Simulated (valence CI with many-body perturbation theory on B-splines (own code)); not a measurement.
Missing levels of Bk LVIII

Calculated by configuration interaction combined with many-body perturbation theory (CI+MBPT): four valence electrons over a frozen Dirac-Fock core [Kr], a basis of 9 s, 9 p, 10 d, 8 f, 5 g, 3 h, 1 i functions for each j, with the one-electron correlation potential Σ1, the two-electron term Σ2, the three-electron term Σ3, Breit, model QED; selected CI, second order for the rest (own B-spline code, finite nucleus).

No measured spectrum was set against this ion. As an estimate, large intervals hold to a few tenths of a per cent, small ones and those within an open d or f shell to about a per cent. The list stops below the first excitations out of the core. Only levels of the ground parity were solved; by the run's estimate the other parity begins above the list, which can be wrong where configurations are misplaced.

```
                    Level  E (cm⁻¹)
            (4d3/2^4) J=0         0
      (4d3/2^3 4d5/2) J=1    573790
      (4d3/2^3 4d5/2) J=4    632320
      (4d3/2^3 4d5/2) J=2    648600
      (4d3/2^3 4d5/2) J=3    661860
(4d3/2^2 4d5/2^2) J=2 [a]         ?
(4d3/2^2 4d5/2^2) J=0 [a]   1188600
(4d3/2^2 4d5/2^2) J=4 [a]   1205200
(4d3/2^2 4d5/2^2) J=3 [a]   1211700
    (4d3/2^2 4d5/2^2) J=5   1230700
    (4d3/2^2 4d5/2^2) J=6   1247300
    (4d3/2^2 4d5/2^2) J=1         ?
(4d3/2^2 4d5/2^2) J=3 [b]         ?
(4d3/2^2 4d5/2^2) J=4 [b]         ?
(4d3/2^2 4d5/2^2) J=2 [b]   1279200
(4d3/2^2 4d5/2^2) J=2 [c]         ?
(4d3/2^2 4d5/2^2) J=4 [c]   1359500
(4d3/2^2 4d5/2^2) J=2 [d]   1420600
(4d3/2^2 4d5/2^2) J=0 [b]         ?
```

Levels are named by their leading jj configuration (3d3/2^4 stands for four electrons in 3d with j = 3/2), which in mixed levels can hold well under half, so a name can repeat and another be missing. Letters in brackets count levels of one name in rising energy.

(1) The levels stand in rising order. What does the calculation give for the missing energies?

## Answers

(1) (4d3/2^2 4d5/2^2) J=2 [a] 1185800; (4d3/2^2 4d5/2^2) J=1 1254100; (4d3/2^2 4d5/2^2) J=3 [b] 1264800; (4d3/2^2 4d5/2^2) J=4 [b] 1272600; (4d3/2^2 4d5/2^2) J=2 [c] 1336700; (4d3/2^2 4d5/2^2) J=0 [b] 1501500.

The run behind this took 1.7 min of wall time on one thread of Arm Neoverse V2. The host was shared with other jobs.
